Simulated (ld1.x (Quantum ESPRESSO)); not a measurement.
## Transferability test, TM potential for Bk

ld1.x (Quantum ESPRESSO) 7.5 input, shortened:

```
&input
   title='Bk', zed=97., rel=2, dft='WC', iswitch=3,
   config='[Rn] 5f9 6d0 7s2 7p0', rel_dist='average'
 /
 &inputp
   pseudotype=2, tm=.true., lloc=0,
   nlcc=.false.
 /
4
6P  2  1   6.00   0.00  2.85  2.85  0.0
6D  3  2   0.00   0.00  2.75  2.75  0.0
5F  4  3   9.00   0.00  1.45  1.45  0.0
7S  1  0   2.00   0.00  2.95  2.95  0.0
 &test
   configts(1)='5f9 6p6 6d0 7s2 7p0'
 /
```

Open shells are filled in proportion to 2j + 1 (rel_dist='average').

Energies are relative to the spin-unpolarised reference configuration 5f9 6p6 6d0 7s2 7p0; without spin polarisation the order of configurations can differ from experiment.

```
valence configuration  charge  ΔE all-electron (eV)  error AE − PS (meV)
  5f9 6p6 6d0 7s1 7p0      +1                 6.552                 -3.9
  5f9 6p6 6d0 7s0 7p0      +2                18.617                  -26
  5f9 6p6 6d1 7s0 7p0      +1                 9.233                  -20
  5f9 6p6 6d0 7s1 7p1       0                 3.197                 -239
  5f7 6p6 6d0 7s0 7p0      +4                82.211                -1412
```

Problem. What are ΔE and the potential's error for 5f8 6p6 6d0 7s2 7p0?

Solution. ΔE = 9.113 eV all-electron; the error (AE − PS) is -375 meV.

Problem. What are ΔE and the potential's error for 5f8 6p6 6d0 7s0 7p0?

Solution. ΔE = 42.952 eV all-electron; the error (AE − PS) is -281 meV.

These tests converged, but a pseudo level misses the all-electron one widely, so the file describes the atom poorly there or has found another state: 5f7 6p6 6d0 7s0 7p0: empty 7p by 3.0 eV. ld1.x printed “convergence not achieved” for 2 of the counted tests; their residual had stalled under 1e-8, short of the target of 1e-14.

Time and hardware: the calculation behind this took 6 s of wall time on one thread (processor not recorded).
